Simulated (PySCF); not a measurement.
Zn(OH)(SMe), CH₄OSZn, SMILES [Zn]([OH])[S]C (CAM-B3LYP/def2-SVP optimised geometry):

```
8

Zn    -0.020     0.355     0.000
O      1.744     0.355     0.000
H      2.176    -0.503     0.073
S     -2.176     0.503     0.000
C     -2.527     0.573    -1.798
H     -2.072     1.451    -2.276
H     -3.617     0.657    -1.901
H     -2.206    -0.337    -2.321
```

Computed with PySCF 2.14.0 with CAM-B3LYP/def2-TZVP.

### Question
What are the frontier orbital energies and the dipole moment?

### Answer
HOMO-2 -9.92 eV, HOMO-1 -9.42 eV, HOMO -8.16 eV, LUMO -0.06 eV, LUMO+1 0.43 eV; dipole moment 1.86 D.

On the same geometry PBE/def2-TZVP in PySCF gives HOMO-2 -6.98 eV, HOMO-1 -6.74 eV, HOMO -5.66 eV, LUMO -1.75 eV, LUMO+1 -1.18 eV; dipole moment 1.79 D.

Meta-Löwdin charges at CAM-B3LYP/def2-TZVP: Zn1 1.20, O2 -1.01, H3 0.33, S4 -0.52, C5 -0.38, H6 0.12, H7 0.13, H8 0.12.
